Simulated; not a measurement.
The numbers below are computed, except where a source is named.
Species: Rn II. Configuration: [Hg] 6p5. Level of theory: non-relativistic Kohn-Sham, r2SCAN, spin-polarised, spherical densities, point nucleus; open shells are filled with parallel spins first (spin-orbit coupling, left out, can overturn this in heavy ions); meta-GGA in the generalised Kohn-Sham scheme; relativity is left out, which matters for an element this heavy (a radial shooting solver on a logarithmic mesh with Libxc functionals).

Normalised radial functions P(r) = r R(r), r in bohr:

r,5d down,6s up,6p down
0.002621,0.0001,0.0498,0.0032
0.004135,0.0005,0.0682,0.0075
0.006472,0.0017,0.0843,0.0165
0.01021,0.0059,0.0868,0.0347
0.01611,0.0196,0.0546,0.0660
0.02522,0.0581,-0.0265,0.1044
0.03978,0.1517,-0.1254,0.1178
0.06227,0.3075,-0.1147,0.0428
0.09825,0.4107,0.0911,-0.1205
0.1538,0.1557,0.1876,-0.1376
0.2426,-0.4515,-0.1549,0.1477
0.3797,-0.4611,-0.2038,0.1749
0.5991,0.5341,0.3649,-0.2889
0.9377,1.1239,0.1464,-0.2088
1.48,0.6587,-0.6891,0.5037
2.316,0.1553,-0.7169,0.7317
3.654,0.0122,-0.2327,0.3563
5.719,0.0002,-0.0216,0.0625

5d down: eigenvalue -62.226 eV, 2 radial nodes at r = 0.174, 0.483 bohr, <r> = 1.06 bohr, 90 % of the charge inside 1.56 bohr. 6s up: eigenvalue -26.357 eV, 5 radial nodes at r = 0.0223, 0.0830, 0.205, 0.451, 1.01 bohr, <r> = 2.08 bohr, 90 % of the charge inside 2.98 bohr. 6p down: eigenvalue -15.761 eV, 4 radial nodes at r = 0.0709, 0.197, 0.458, 1.08 bohr, <r> = 2.41 bohr, 90 % of the charge inside 3.51 bohr.

The calculation behind this took 0.19 s of wall time on one thread (processor not recorded).
